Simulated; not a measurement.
# A basis-limit estimate, worked out

An elementary step of CH₄Cl₂Si, singlet (CH₄Cl₂Si ([CH3][SiH]([Cl])[Cl]) → CH₃ClSi ([CH2][SiH][Cl]) + HCl; Si–Cl, C–H broken or loosened, Cl–H formed or tightened). “Start” and “end” are the PBE0-D4/def2-TZVP structures reached by relaxing down either side of its saddle point, with the molecules still in contact.

Computed with an electronic-structure code (basis: def2-TZVPP and def2-QZVPP); correlated methods freeze the cores.

Energies in eV:

| quantity | end | start |
| --- | --- | --- |
| Hartree–Fock, triple zeta (X = 3) | -33964.49342 | -33968.14545 |
| Hartree–Fock, quadruple zeta (X = 4) | -33965.48734 | -33969.14102 |
| MP2 correlation, X = 3 | -18.66203 | -18.40836 |
| MP2 correlation, X = 4 | -20.28444 | -20.06221 |
| CCSD(T) correlation, X = 3 | -21.04271 | -20.70124 |

(1) Work out the step energy at the basis limit: extrapolate Hartree–Fock as E(X) = E∞ + A exp(−7.88 √X) and the MP2 correlation as E(X) = E∞ + B X^−2.97 (the exponents that Neese and Valeev fitted for def2-TZVPP and QZVPP), then add CCSD(T) − MP2 in triple zeta.

The T1 diagnostic stays at or below 0.014.

Answers

(1) Each step is linear, so take the differences first (end − start): Hartree–Fock 3.65203 (X = 3) and 3.65368 (X = 4); MP2 correlation -0.25367 and -0.22223; CCSD(T) correlation -0.34147.
Two points give E∞ = E(4) + w [E(4) − E(3)], with w = 1/(exp(7.88 (2 − √3)) − 1) = 0.1377 for Hartree–Fock and w = 1/((4/3)^2.97 − 1) = 0.7407 for the correlation.
Hartree–Fock: 3.65368 + 0.1377 × 0.00165 = 3.6539 eV.
MP2 correlation: -0.22223 + 0.7407 × 0.03144 = -0.1989 eV.
CCSD(T) − MP2: -0.34147 − (-0.25367) = -0.0878 eV.
Sum: 3.6539 + (-0.1989) + (-0.0878) = 3.3672 eV, or 77.65 kcal/mol. Plain CCSD(T) in triple zeta gives 3.3106 eV, so the larger basis shifts the result by 0.0566 eV.

Labels in which every atom is bracketed show which atoms are joined, not bond orders.

For scale, one of the runs: CCSD(T)/def2-TZVPP, 213 basis functions, launched by `dft run in.yaml --threads 4 --pin off --events-out ev --progress --plain --max-ram 9574MiB`. The run took 33 s on 4 CPU threads of an Intel Xeon Platinum 8375C (shared host), with 2.7 GiB of host memory at its peak.
